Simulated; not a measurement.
Two isomers of C3H7NSi: A = `NC1=C[SiH2]C1`, B = `NC#CC[SiH3]`.

Program: an electronic-structure code. Geometries: PBE0-D4/def2-TZVP. ΔE: electronic, gas phase. CBS: MP2 limit from def2 TZ/QZ plus the TZ coupled-cluster correction, frozen cores. Functionals use def2-TZVPP. One conformer a species, not always the lowest.

A:

```xyz
12

N    -0.876    0.871   -1.533
C    -0.200    0.391   -0.451
C     0.682    1.010    0.378
Si    0.802   -0.494    1.410
C    -0.420   -1.019    0.052
H    -1.270    0.205   -2.174
H    -0.572    1.739   -1.941
H     1.048    2.025    0.297
H     2.092   -1.243    1.464
H     0.261   -0.472    2.800
H    -1.453   -1.221    0.348
H    -0.093   -1.791   -0.650
```

B:

```xyz
12

N     0.926   -0.768    2.703
C     0.283   -0.280    1.624
C    -0.334    0.109    0.666
C    -1.024    0.547   -0.528
Si   -0.025    0.065   -2.056
H     1.917   -0.916    2.579
H     0.722   -0.296    3.571
H    -1.165    1.633   -0.543
H    -2.017    0.090   -0.613
H     0.139   -1.410   -2.113
H    -0.735    0.521   -3.283
H     1.314    0.706   -2.008
```

Which isomer does CCSD(T)/CBS put lower? Give the gap. (An estimate is asked.)

Computed: A, by 29.0 kcal/mol.

Give E(B) − E(A) in kcal/mol with MP2/def2-TZVPP, PBE0-D4, PBE-D4, LDA (SPW92), r2SCAN-D4, CCSD(T)/def2-TZVPP, ωB97M-V. (An estimate is asked.)

The program gave: MP2/def2-TZVPP 28.8, PBE0-D4 32.4, PBE-D4 30.8, LDA (SPW92) 35.1, r2SCAN-D4 31.1, CCSD(T)/def2-TZVPP 28.4, ωB97M-V 30.0. None reverses the order clearly.

Does the order hold for the free energy at 298.15 K (harmonic terms from PBE0-D4)? (Best estimate.)

The program gave: Yes: G(B) − G(A) = +24.4 kcal/mol, for one conformer each.

Largest T1 diagnostic: 0.012.

Leaving LDA and LC-ωPBE aside and taking each functional with its dispersion term where it has one, the values, not all of them listed here, spread over 7.5 kcal/mol, from BLYP-D4 to HSE06-D4. LDA lies +5.2 kcal/mol from PBE without D4. The D4 term adds +1.4 kcal/mol with B3LYP and +0.7 kcal/mol with PBE0; it sums over pairs of atoms, weighted by their polarisabilities, and B3LYP, whose exchange is more repulsive, gets the larger term.

B3LYP here is the variant with VWN-RPA as its local correlation; programs differ in this.

Wall-clock times of runs on species here (12 atoms): BLYP-D4/def2-TZVPP single point (2 runs), 1.8 to 2.2 s each; LC-wPBE/def2-TZVPP single point (2 runs), 2.2 to 2.7 s each; r2SCAN-D4/def2-TZVPP single point (2 runs), 3.6 to 5.5 s each; B97M-V/def2-TZVPP single point (2 runs), 6.5 to 9.5 s each; PBE0-D4/def2-TZVP relaxation (2 runs), 25 to 28 s each; PBE0-D4/def2-TZVP vibrational analysis (2 runs), 2.2 to 2.8 min each. They ran on 4 threads of AMD EPYC 7B13 or Arm Neoverse V2. The hosts were shared, so the times are rough. The program was a development build.
